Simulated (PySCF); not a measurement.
Excitation energy of Po(2+) by level of theory

Po(2+) [Xe] 4f14 5d10 6s2 6p2 (3P) → Po(2+) [Xe] 4f14 5d10 6s1 6p3 (5S), as a difference of total energies. Computed with PySCF 2.14 in aug-cc-pVTZ-PP with one added diffuse shell each of d, f type with ECP60MDF (6s5p5d3f, 67 functions), with scalar relativity through the core potential. Correlated levels: valence: 5s2 5p6 5d10 frozen. The calculations carry no spin-orbit coupling.

| method | excitation energy (eV) |
| --- | --- |
| UHF | 7.900 |
| LDA | 10.839 |
| PBE | 10.498 |
| PBE0 | 10.004 |
| r2SCAN | 9.746 |
| PW91 | 10.512 |
| wB97M-V | 9.882 |
| B97-3 | 10.415 |
| BHandHLYP | 9.948 |
| MP2 (valence) | 8.568 |
| SCS-MP2 (valence) | 8.866 |

How much does correlation contribute at MP2 (valence)?

8.568 − (7.900) = 0.668 eV, measured against UHF.

Spin-orbit coupling is strong in these open shells (close to jj coupling). The scalar numbers leave it out and a first-order estimate fails, so it can dominate the gap to the real levels.
